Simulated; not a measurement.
Values are calculated unless marked as measured or tabulated.
Species: the silver ion Ag+. Configuration: [Kr] 4d10. Code: a radial shooting solver on a logarithmic mesh with Libxc functionals. Model: Dirac Kohn-Sham, PW91, spin-unpolarised, spherical densities, finite nucleus; Fermi nuclear charge, rms radius 4.5454 fm.

Normalised radial functions P(r) = r R(r) (large component), r in bohr:

```
   r/bohr * 4s1/2, o 4p3/2 (the largest magnitude, 1.21, reaches the edge; | marks zero, & curves that meet)
  0.00183                             o *
 0.002402                             o *
 0.003128                             o  *
 0.004105                             o  *
 0.005345                             o   *
 0.007016                             o    *
 0.009136                             |o   *
  0.01199                             |o    *
  0.01562                             | o   *
   0.0205                             |  o *
  0.02669                             |   &
  0.03503                             |*    o
  0.04562                           * |      o
  0.05987                       *     |        o
  0.07796                    *        |        o
   0.1023                    *        |     o
   0.1333                        *    |o
   0.1749                       o     |   *
   0.2278                 o           |           *
   0.2989                o            |              *
   0.3924                       o     |     *
   0.5109                   *         |      o
   0.6707     *                       |                   o
   0.8733  *                          |                        o
    1.146         *                   |                    o
    1.493                   *         |            o
    1.959                         *   |     o
    2.551                            *| o
    3.348                             &
     4.36                             &
```

4s1/2: eigenvalue -103.30 eV, 3 radial nodes at r = 0.0391, 0.157, 0.438 bohr, <r> = 0.912 bohr, 90 % of the charge inside 1.33 bohr. 4p3/2: eigenvalue -65.295 eV, 2 radial nodes at r = 0.141, 0.448 bohr, <r> = 1.01 bohr, 90 % of the charge inside 1.50 bohr.

The run behind this took 0.12 s of wall time on one thread of Arm Neoverse V2. The host was shared with other jobs, which can slow a run.
